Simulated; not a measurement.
Stepwise reaction of `[SiH3]/C=C/[SiH3]` with hydrogen fluoride, as a gas-phase model of exchange steps in deposition or etching. ΔE in kJ/mol.

Program: an electronic-structure code. Geometries: PBE0-D4/def2-TZVP. ΔE: electronic, gas phase. CCSD(T)/CBS adds triple-zeta CCSD(T) − MP2 to the extrapolated MP2 energy (def2 sets, frozen cores). This one scheme is used for every species. Double bonds are as drawn, so ΔE can hold a change between cis and trans. DFT in def2-TZVPP. B3LYP here is the variant with VWN-RPA as its local correlation; programs differ in this. Each species was taken in one conformer, which may not be the lowest.

```csv
step,reaction,PBE-D4,B3LYP-D4,ωB97M-V,CCSD(T)/CBS
2,`F[SiH2]/C=C/[SiH3]` + H–F → `F[SiH](F)/C=C\[SiH3]` + H₂,-123.2,-131.2,-131.5,-126.9
```

**Question.** Give the row of step 1, `[SiH3]/C=C/[SiH3]` + H–F → `F[SiH2]/C=C/[SiH3]` + H₂. (An estimate is asked.)

**Answer.** The calculation gave: 
| step | reaction | PBE-D4 | B3LYP-D4 | ωB97M-V | CCSD(T)/CBS |
| --- | --- | --- | --- | --- | --- |
| 1 | `[SiH3]/C=C/[SiH3]` + H–F → `F[SiH2]/C=C/[SiH3]` + H₂ | -107.2 | -116.9 | -117.0 | -113.4 |

**Question.** By hand: ΔE of the 2 steps together at CCSD(T)/CBS.

**Answer.** (-113.4) + (-126.9) = -240.3 kJ/mol, or -120.2 kJ/mol a step.

In ΔE each step is lower than the one before. All are downhill at CCSD(T)/CBS. PBE-D4 differs from CCSD(T)/CBS by 3.7 to 6.2 kJ/mol a step. Only this route is followed, and other bonds may react first. Isolated molecules leave out the surface, adducts and barriers. Largest T1 diagnostic: 0.012.

Wall times of runs on species here (2 to 12 atoms): PBE-D4/def2-TZVPP single point (5 runs), 0.1 to 3.3 s each on 2 to 4 threads, plus one NVIDIA H100 GPU for one of the runs; PBE0-D4/def2-TZVP vibrational analysis (4 runs), 0.15 to 74 s each on 2 to 4 threads, plus one NVIDIA H100 GPU for one of the runs. They ran on AMD EPYC 7R13 or AMD EPYC 9R45 (where recorded). Some hosts and some GPUs were shared, and the program was a development build.
